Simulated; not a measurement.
Input (CCSDT(Q)/aug-cc-pVDZ):

Input:
```yaml
crystal:
  periodic: [false, false, false]
  atoms:
    - {symbol: Ga, position_ang: [-0.03948009, -0.00409628, 0.01789663]}
    - {symbol: H, position_ang: [1.06030992, -0.38010390, 1.15746597]}
    - {symbol: H, position_ang: [0.12278560, 1.53990398, -0.47125681]}
    - {symbol: H, position_ang: [0.04078718, -1.03281531, -1.24100463]}
basis:
  gaussian:
    orbitals: aug-cc-pVDZ
total_charge: -1
magnetization: {spin_polarized: true, initial_magnetization: 1}
correlation: {method: ccsdt_q, electrons: outside_noble_gas}
```

Output:

```
Functional definition: HF
integrals: 0.08 GiB planned
1125 factors; integrals over basis functions are off by at most 2.6e-7 eV
mean field: 0.21 GiB planned
mean field evaluation 1: about -52378.7882 eV, gradient 8.1e0 eV
mean field evaluation 2: about -52378.7890 eV, gradient 8.1e0 eV
mean field evaluation 4: about -52379.7450 eV, gradient 1.2e0 eV
mean field evaluation 8: about -52379.8016 eV, gradient 4.6e-3 eV
mean field evaluation 16: about -52379.7990 eV, gradient 1.9e-1 eV
mean field evaluation 32: about -52378.3205 eV, gradient 1.4e-3 eV
mean field evaluation 64: about -52377.9816 eV, gradient 1.4e-2 eV
mean field -52379.80159468 eV, -1924.9222042996 hartree, gradient 4.3e-6 eV, S^2 0.754056; 2 other end points of the search recorded, 0 dependent functions left out
determinant -52379.80159468 eV, -1924.9222042996 hartree, with singles and doubles -52383.02263686 eV, -1925.0405754167 hartree
determinant -52378.32052446 eV, -1924.8677759729 hartree, with singles and doubles -52381.32377018 eV, -1924.9781432178 hartree
determinant -52378.32043440 eV, -1924.8677726633 hartree, with singles and doubles -52381.32447853 eV, -1924.9781692490 hartree
14 core orbitals not correlated
reference -52379.80159468 eV, -1924.9222042996 hartree; 4, 3 occupied and 45, 46 virtual orbitals, 1125 factors
second order -2.47459239 eV of doubles, -0.00000000 eV of singles
coupled cluster: 0.50 GiB planned
cycle   1  -2.99618017 eV  change   -5.2e-1 eV  update   6.3e-2
cycle   2  -3.26822743 eV  change   -2.7e-1 eV  update   2.8e-2
cycle   3  -3.28435125 eV  change   -1.6e-2 eV  update   9.6e-3
cycle   4  -3.28865487 eV  change   -4.3e-3 eV  update   5.0e-3
cycle   5  -3.28755982 eV  change    1.1e-3 eV  update   1.8e-3
cycle   6  -3.28626039 eV  change    1.3e-3 eV  update   8.8e-4
cycle   7  -3.28642323 eV  change   -1.6e-4 eV  update   3.6e-4
cycle   8  -3.28668061 eV  change   -2.6e-4 eV  update   1.5e-4
cycle   9  -3.28667429 eV  change    6.3e-6 eV  update   6.5e-5
cycle  10  -3.28662775 eV  change    4.7e-5 eV  update   2.5e-5
cycle  11  -3.28662383 eV  change    3.9e-6 eV  update   1.2e-5
cycle  12  -3.28662570 eV  change   -1.9e-6 eV  update   5.9e-6
cycle  13  -3.28663148 eV  change   -5.8e-6 eV  update   2.6e-6
cycle  14  -3.28663293 eV  change   -1.5e-6 eV  update   1.3e-6
cycle  15  -3.28663227 eV  change    6.6e-7 eV  update   6.4e-7
cycle  16  -3.28663189 eV  change    3.8e-7 eV  update   2.9e-7
perturbative correction -0.00156040 eV, -0.0000573438 hartree
Total energy: -52383.08978697 eV, -1925.0430431377 hartree
```
